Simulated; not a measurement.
Ionisation ladder of polonium, from Po XXIII to Po XLIV. Each ion is in the ground configuration listed by NIST, and IE = E(next ion) - E(this ion). Method: non-relativistic Kohn-Sham, PBE, spin-polarised, spherical densities, point nucleus; open shells are filled with parallel spins first (spin-orbit coupling, left out, can overturn this in heavy ions); relativity is left out, which matters for an element this heavy; computed with a radial shooting solver on a logarithmic mesh with Libxc functionals.

species,configuration,E (hartree),"IE, Delta-SCF (eV)",-e(HOMO) (eV),HOMO,<r> HOMO (bohr),"IE, NIST (eV)",kind,error (eV)
Po XXIII,[Kr] 4d10 4f14 5s2,-20494.4514,604.09,590.61,5s,0.802,670,theory,-65.9
Po XXIV,[Kr] 4d10 4f14 5s1,-20472.2515,633.71,620.06,5s up,0.796,700,theory,-66.3
Po XXV,[Kr] 4d10 4f14,-20448.9629,798.08,772.61,4f,0.402,740,theory,+58.1
Po XXVI,[Kr] 4d10 4f13,-20419.6341,849.74,823.73,4f down,0.396,800,theory,+49.7
Po XXVII,[Kr] 4d10 4f12,-20388.4068,902.47,875.93,4f down,0.391,870,theory,+32.5
Po XXVIII,[Kr] 4d10 4f11,-20355.2416,956.25,929.19,4f down,0.386,930,theory,+26.2
Po XXIX,[Kr] 4d10 4f10,-20320.1001,1011.0,983.48,4f down,0.381,990,theory,+21.0
Po XXX,[Kr] 4d10 4f9,-20282.9451,1066.8,1038.8,4f down,0.377,1060,theory,+6.8
Po XXXI,[Kr] 4d10 4f8,-20243.7403,1123.5,1095.0,4f down,0.372,1120,theory,+3.5
Po XXXII,[Kr] 4d10 4f7,-20202.4508,1195.6,1166.1,4f up,0.366,1180,theory,+15.6
Po XXXIII,[Kr] 4d10 4f6,-20158.5118,1255.3,1225.3,4f up,0.362,1250,theory,+5.3
Po XXXIV,[Kr] 4d10 4f5,-20112.3802,1315.9,1285.5,4f up,0.358,1320,theory,-4.1
Po XXXV,[Kr] 4d10 4f4,-20064.0204,1377.5,1346.6,4f up,0.354,1380,theory,-2.5
Po XXXVI,[Kr] 4d10 4f3,-20013.3974,1440.0,1408.6,4f up,0.350,1440,theory,0.0
Po XXXVII,[Kr] 4d10 4f2,-19960.4771,1503.4,1471.6,4f up,0.347,1510,theory,-6.6
Po XXXVIII,[Kr] 4d10 4f1,-19905.2264,1567.7,1535.4,4f up,0.343,1570,theory,-2.3
Po XXXIX,[Kr] 4d10,-19847.6132,1876.2,1846.2,4d,0.368,1865,theory,+11.2
Po XL,[Kr] 4d9,-19778.6636,1936.6,1906.3,4d down,0.366,1923,theory,+13.6
Po XLI,[Kr] 4d8,-19707.4956,1997.3,1966.9,4d down,0.364,1986,theory,+11.3
Po XLII,[Kr] 4d7,-19634.0952,2058.4,2027.8,4d down,0.362,2052,theory,+6.4
Po XLIII,[Kr] 4d6,-19558.4508,2119.7,2089.0,4d down,0.359,2115,theory,+4.7
Po XLIV,[Kr] 4d5,-19480.5531,2197.6,2166.0,4d up,0.357,2177,theory,+20.6

Reference values: NIST Atomic Spectra Database (exp. = measured, semi-emp. = semi-empirical, theory = theoretical value adopted there). The ionisation energy per charge of the ion left behind rises most, in proportion, at Po XXV ([Kr] 4d10 4f14), from 26.405 to 31.923 eV. Relativity is left out here, which matters for elements this heavy. Open shells are spherical and high-spin; term and fine-structure splittings are not resolved.

Timing: 23 timed runs behind this took 0.13 to 0.19 s of wall time each (median 0.15 s), on one thread (processor not recorded).
